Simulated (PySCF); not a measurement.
PySCF input for In(H)2(Me)(OH2) (CH7InO), SMILES O.[CH3][InH2] (of its parts, which are bonded in the computed structure), neutral, multiplicity 1, TDA-LC-ωPBE/def2-SVPD. Geometry optimised at PBE-D3(BJ)/def2-SVP. The def2 effective core potentials stand for the cores of In; spin–orbit coupling is left out.

```python
import numpy as np
from pyscf import gto, scf, dft, tdscf

mol = gto.M(
    atom='''
    In   -0.37364513   -0.11878832    0.00000000
    H    -1.15711102    0.35796380   -1.50759553
    H    -1.15711102    0.35796380    1.50759553
    C     1.20873469   -1.62376388    0.00000000
    H     0.76287169   -2.63898072   -0.00000000
    H     1.84199123   -1.52332299    0.90285485
    H     1.84199123   -1.52332299   -0.90285485
    O     0.95951607    1.95359001   -0.00000000
    H     0.62372129    2.45209499   -0.77044473
    H     0.62372130    2.45209499    0.77044473
    ''',
    basis='def2-SVPD',
    ecp={'In': 'def2-svp'},
    charge=0,
    spin=0,
    symmetry=True,
    max_memory=1600,
    verbose=4,
)
mf = dft.RKS(mol, xc='lc_wpbe').density_fit(auxbasis='def2-universal-jkfit')
mf.grids.level = 3
mf.conv_tol = 1e-9
mf.max_cycle = 100
mf.kernel()
mf.grids = dft.Grids(mol).set(level=1).build(with_non0tab=True)  # coarser grid for the response kernel
td = tdscf.TDA(mf)
td.singlet = True
td.nstates = 10
td.conv_tol = 1e-4
td.kernel(x0=td.get_init_guess(mf, 15))
td.analyze()
tt = tdscf.TDA(mf)
tt.singlet = False
tt.nstates = 4
tt.conv_tol = 1e-4
tt.kernel(x0=tt.get_init_guess(mf, 9))
tt.analyze(verbose=3)
```

Output:

```
PySCF version 2.14.0

[INPUT] verbose = 4
[INPUT] num. atoms = 10
[INPUT] num. electrons = 42
[INPUT] charge = 0
[INPUT] spin (= nelec alpha-beta = 2S) = 0
[INPUT] symmetry True subgroup None
[INPUT] Mole.unit = angstrom
[INPUT] Symbol           X                Y                Z      unit          X                Y                Z       unit  Magmom
[INPUT]  1 In    -0.373645130000  -0.118788320000   0.000000000000 AA   -0.706086963478  -0.224477391597   0.000000000000 Bohr   0.0
[INPUT]  2 H     -1.157111020000   0.357963800000  -1.507595530000 AA   -2.186622923516   0.676453544509  -2.848942658319 Bohr   0.0
[INPUT]  3 H     -1.157111020000   0.357963800000   1.507595530000 AA   -2.186622923516   0.676453544509   2.848942658319 Bohr   0.0
[INPUT]  4 C      1.208734690000  -1.623763880000   0.000000000000 AA    2.284177521361  -3.068469024161   0.000000000000 Bohr   0.0
[INPUT]  5 H      0.762871690000  -2.638980720000   0.000000000000 AA    1.441618562284  -4.986950808808   0.000000000000 Bohr   0.0
[INPUT]  6 H      1.841991230000  -1.523322990000   0.902854850000 AA    3.480858948551  -2.878663250354   1.706148396735 Bohr   0.0
[INPUT]  7 H      1.841991230000  -1.523322990000  -0.902854850000 AA    3.480858948551  -2.878663250354  -1.706148396735 Bohr   0.0
[INPUT]  8 O      0.959516070000   1.953590010000   0.000000000000 AA    1.813222584419   3.691750078586   0.000000000000 Bohr   0.0
[INPUT]  9 H      0.623721290000   2.452094990000  -0.770444730000 AA    1.178662416160   4.633787962518  -1.455929533814 Bohr   0.0
[INPUT] 10 H      0.623721300000   2.452094990000   0.770444730000 AA    1.178662435058   4.633787962518   1.455929533814 Bohr   0.0

nuclear repulsion = 136.276940929838
point group symmetry = Cs
symmetry origin: [8.09882701e-10 0.00000000e+00 0.00000000e+00]
symmetry axis x: [ 1.00000000e+00 -7.45079674e-10  2.91469878e-10]
symmetry axis y: [-7.45079674e-10 -1.00000000e+00  4.27851195e-17]
symmetry axis z: [ 2.91469878e-10 -1.19679099e-16 -1.00000000e+00]
num. orbitals of irrep A' = 82
num. orbitals of irrep A" = 49
number of shells = 57
number of NR pGTOs = 200
number of NR cGTOs = 131
basis = def2-SVPD
ecp = {'In': 'def2-svp'}


[settings echo left out]
init E= -285.550712204273
HOMO (A') = -0.720132083870375  LUMO (A') = -0.464142543875639  gap/eV = 6.96583
cycle= 1 E= -306.777784200346  delta_E= -21.2  |g|= 1.84  |ddm|= 13.1
HOMO (A') = -0.168318546888326  LUMO (A') = 0.0500500998261302  gap/eV = 5.94211
cycle= 2 E= -307.213131648588  delta_E= -0.435  |g|= 1.44  |ddm|= 6.47
HOMO (A') = -0.331783616490817  LUMO (A') = 0.0349192925388202  gap/eV = 9.97849
cycle= 3 E= -307.539421064701  delta_E= -0.326  |g|= 0.081  |ddm|= 1.88
HOMO (A') = -0.36031999200922  LUMO (A') = 0.0359122930686198  gap/eV = 10.78203
cycle= 4 E= -307.540688533527  delta_E= -0.00127  |g|= 0.0594  |ddm|= 0.18
HOMO (A') = -0.359180561401882  LUMO (A') = 0.0346601340967254  gap/eV = 10.71695
cycle= 5 E= -307.541344626704  delta_E= -0.000656  |g|= 0.0114  |ddm|= 0.0537
HOMO (A') = -0.358992544147831  LUMO (A') = 0.0348224602024736  gap/eV = 10.71625
cycle= 6 E= -307.541383880243  delta_E= -3.93e-05  |g|= 0.00217  |ddm|= 0.0217
HOMO (A') = -0.359485476580112  LUMO (A') = 0.0348021079093463  gap/eV = 10.72911
cycle= 7 E= -307.541386308809  delta_E= -2.43e-06  |g|= 0.00094  |ddm|= 0.00888
HOMO (A') = -0.359321305516229  LUMO (A') = 0.0348041220222193  gap/eV = 10.72470
cycle= 8 E= -307.541386597582  delta_E= -2.89e-07  |g|= 0.000181  |ddm|= 0.00149
HOMO (A') = -0.359327066478073  LUMO (A') = 0.0348040149643793  gap/eV = 10.72485
cycle= 9 E= -307.541386625678  delta_E= -2.81e-08  |g|= 3.01e-05  |ddm|= 0.000839
HOMO (A') = -0.359330355515162  LUMO (A') = 0.0348028864018097  gap/eV = 10.72491
cycle= 10 E= -307.541386626681  delta_E= -1e-09  |g|= 6.05e-06  |ddm|= 0.000129
HOMO (A') = -0.359330463922579  LUMO (A') = 0.0348028805797753  gap/eV = 10.72491
cycle= 11 E= -307.541386626713  delta_E= -3.17e-11  |g|= 1.46e-06  |ddm|= 2.74e-05
HOMO (A') = -0.359330290088149  LUMO (A') = 0.0348028262584563  gap/eV = 10.72491
Extra cycle  E= -307.541386626716  delta_E= -2.84e-12  |g|= 6.12e-07  |ddm|= 6.5e-06
converged SCF energy = -307.541386626716
tot grids = 35752


******** <class 'pyscf.tdscf.rks.TDA'> for <class 'pyscf.df.df_jk.DFSymAdaptedRKS'> ********
nstates = 10 singlet
deg_eia_thresh = 1.000e-03
wfnsym = None
conv_tol = 0.0001
eigh lindep = 1e-12
eigh level_shift = 0
eigh max_cycle = 100


Excitation energies (eV)
[6.02501059 6.14540737 7.27578227 7.51304754 7.81866001 7.92455934
 8.12457163 8.36641993 8.59082838 8.71907147]

** Singlet excitation energies and oscillator strengths **
Excited State   1:   A'      6.02501 eV    205.78 nm  f=0.0205
      21 -> 22       -0.53215
      21 -> 23       -0.38265
      21 -> 25       -0.13775
      21 -> 28        0.11960
      21 -> 31       -0.11230
Excited State   2:   A"      6.14541 eV    201.75 nm  f=0.0114
      20 -> 22        0.56917
      20 -> 23        0.35019
      20 -> 25        0.12389
      20 -> 28       -0.10234
      20 -> 31        0.10172
Excited State   3:   A'      7.27578 eV    170.41 nm  f=0.0395
      21 -> 22       -0.34410
      21 -> 23        0.52443
      21 -> 24        0.25876
Excited State   4:   A"      7.51305 eV    165.03 nm  f=0.1838
      20 -> 22        0.32931
      20 -> 23       -0.53158
      20 -> 24        0.16123
      20 -> 25        0.16021
      20 -> 28        0.13605
      20 -> 34       -0.10521
Excited State   5:   A"      7.81866 eV    158.57 nm  f=0.0202
      20 -> 23        0.12125
      20 -> 24        0.59111
      20 -> 25       -0.11560
      20 -> 39       -0.10220
      21 -> 27        0.23714
      21 -> 35       -0.10694
Excited State   6:   A'      7.92456 eV    156.46 nm  f=0.6494
      19 -> 22        0.10169
      21 -> 22       -0.18781
      21 -> 23        0.16868
      21 -> 24       -0.50300
      21 -> 25       -0.18032
      21 -> 28       -0.29703
Excited State   7:   A'      8.12457 eV    152.60 nm  f=0.0318
      19 -> 22        0.13824
      21 -> 22       -0.14382
      21 -> 24       -0.19719
      21 -> 25        0.60373
Excited State   8:   A"      8.36642 eV    148.19 nm  f=0.1915
      20 -> 22        0.17570
      20 -> 23       -0.12348
      20 -> 24       -0.19427
      20 -> 25       -0.54460
      21 -> 26        0.11013
      21 -> 27        0.23163
      21 -> 30       -0.11020
Excited State   9:   A'      8.59083 eV    144.32 nm  f=0.2392
      16 -> 22       -0.24749
      18 -> 22       -0.10220
      19 -> 22       -0.55965
      19 -> 23       -0.10726
      21 -> 24       -0.15041
Excited State  10:   A"      8.71907 eV    142.20 nm  f=0.1425
      20 -> 22       -0.10909
      20 -> 24       -0.12356
      20 -> 25        0.18319
      21 -> 26        0.60543
      21 -> 30       -0.17575

** Transition electric dipole moments (AU) **
state          X           Y           Z        Dip. S.      Osc.
  1         0.0261     -0.3716     -0.0000      0.1388      0.0205
  2         0.0000      0.0000     -0.2752      0.0758      0.0114
  3        -0.3699      0.2915     -0.0000      0.2218      0.0395
  4         0.0000     -0.0000     -0.9992      0.9984      0.1838
  5         0.0000      0.0000      0.3248      0.1055      0.0202
  6         1.2869     -1.2995      0.0000      3.3448      0.6494
  7        -0.3918     -0.0790     -0.0000      0.1597      0.0318
  8        -0.0000      0.0000      0.9667      0.9344      0.1915
  9         0.8589      0.6314     -0.0000      1.1363      0.2392
 10        -0.0000     -0.0000     -0.8168      0.6672      0.1425

WARN: ECP detected. Skipping calculation of transition velocity and magnetic dipole moments, which have not yet been implemented.



******** <class 'pyscf.tdscf.rks.TDA'> for <class 'pyscf.df.df_jk.DFSymAdaptedRKS'> ********
nstates = 4 triplet
deg_eia_thresh = 1.000e-03
wfnsym = None
conv_tol = 0.0001
eigh lindep = 1e-12
eigh level_shift = 0
eigh max_cycle = 100


Excitation energies (eV)
[5.5972166  5.60983185 6.43329446 6.60696645]

** Triplet excitation energies and oscillator strengths **
Excited State   1:   A"      5.59722 eV    221.51 nm  f=0.0000
Excited State   2:   A'      5.60983 eV    221.01 nm  f=0.0000
Excited State   3:   A'      6.43329 eV    192.72 nm  f=0.0000
Excited State   4:   A"      6.60697 eV    187.66 nm  f=0.0000
```

Self-consistency was reached.

Cost: around 2.1 core-minutes (rough).
